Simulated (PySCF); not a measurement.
Nonlinear optical response: `C(/OC)=C\C(C)C`, C6H12O

Molfile (atoms numbered from 1):
```
C6H12O
     RDKit          3D

 19 18  0  0  0  0  0  0  0  0999 V2000
    2.7440   -0.1551   -0.4577 C   0  0  0  0  0  0  0  0  0  0  0  0
    1.9694    0.9055   -0.9383 O   0  0  0  0  0  0  0  0  0  0  0  0
    0.6429    0.8515   -0.7229 C   0  0  0  0  0  0  0  0  0  0  0  0
   -0.0598   -0.1007   -0.0949 C   0  0  0  0  0  0  0  0  0  0  0  0
   -1.5515   -0.0408    0.0801 C   0  0  0  0  0  0  0  0  0  0  0  0
   -1.9307    0.0042    1.5610 C   0  0  0  0  0  0  0  0  0  0  0  0
   -2.2358   -1.2127   -0.6251 C   0  0  0  0  0  0  0  0  0  0  0  0
    3.7870    0.0596   -0.7230 H   0  0  0  0  0  0  0  0  0  0  0  0
    2.4432   -1.1151   -0.9145 H   0  0  0  0  0  0  0  0  0  0  0  0
    2.6608   -0.2520    0.6398 H   0  0  0  0  0  0  0  0  0  0  0  0
    0.1520    1.7342   -1.1455 H   0  0  0  0  0  0  0  0  0  0  0  0
    0.4432   -0.9788    0.3239 H   0  0  0  0  0  0  0  0  0  0  0  0
   -1.9078    0.8931   -0.3901 H   0  0  0  0  0  0  0  0  0  0  0  0
   -3.0228    0.0653    1.6924 H   0  0  0  0  0  0  0  0  0  0  0  0
   -1.5841   -0.9036    2.0819 H   0  0  0  0  0  0  0  0  0  0  0  0
   -1.4738    0.8705    2.0618 H   0  0  0  0  0  0  0  0  0  0  0  0
   -1.9019   -2.1740   -0.2008 H   0  0  0  0  0  0  0  0  0  0  0  0
   -3.3305   -1.1630   -0.5126 H   0  0  0  0  0  0  0  0  0  0  0  0
   -1.9993   -1.2228   -1.6994 H   0  0  0  0  0  0  0  0  0  0  0  0
  1  2  1  0
  2  3  1  0
  3  4  2  0
  4  5  1  0
  5  6  1  0
  5  7  1  0
  1  8  1  0
  1  9  1  0
  1 10  1  0
  3 11  1  0
  4 12  1  0
  5 13  1  0
  6 14  1  0
  6 15  1  0
  6 16  1  0
  7 17  1  0
  7 18  1  0
  7 19  1  0
M  END
```

Method: PySCF, quadratic response CAM-B3LYP/aug-cc-pVDZ first hyperpolarisability, Taylor convention, gas phase. Geometry: PBE0-D3(BJ)/def2-SVP.

Task: Give β for the processes computed.

Result: In au, Taylor convention; the vector part is βᵢ = ⅓ Σⱼ (βᵢⱼⱼ + βⱼᵢⱼ + βⱼⱼᵢ); β∥ is 3/5 of the vector part along the dipole, the dipole points from − to +:
| process | λ (nm) | β vector norm | β∥ | β HRS | depolarisation ratio |
| --- | --- | --- | --- | --- | --- |
| static β(0;0,0) | ∞ | 242.6 | -82.8 | 94.8 | 6.22 |
| second harmonic β(−2ω;ω,ω) | 1907 | 254.3 | -86.7 | 99.5 | 6.17 |
| Pockels β(−ω;ω,0) | 1907 | 246.4 | -84.0 | – | – |
| second harmonic β(−2ω;ω,ω) | 1064 | 284.0 | -96.6 | 111.4 | 6.05 |
| Pockels β(−ω;ω,0) | 1064 | 255.2 | -87.0 | – | – |

Task: Which lowest excitations, dipole and polarisabilities go with it?

Result: S1 5.68 eV (f = 0.038); S2 5.90 eV (f = 0.000); S3 6.30 eV (f = 0.002); dipole 0.88 D; isotropic α 83.0 au static, 83.2 au at 1907 nm, 83.7 au at 1064 nm, 83.9 au at 953.5 nm, 86.1 au at 532 nm.

Cost: the PySCF run behind this (19 atoms in its input) took 66 s of wall time on one thread of Arm Neoverse V2, with a peak memory of 1.1 GiB. The host was shared with other jobs, which can slow a run.
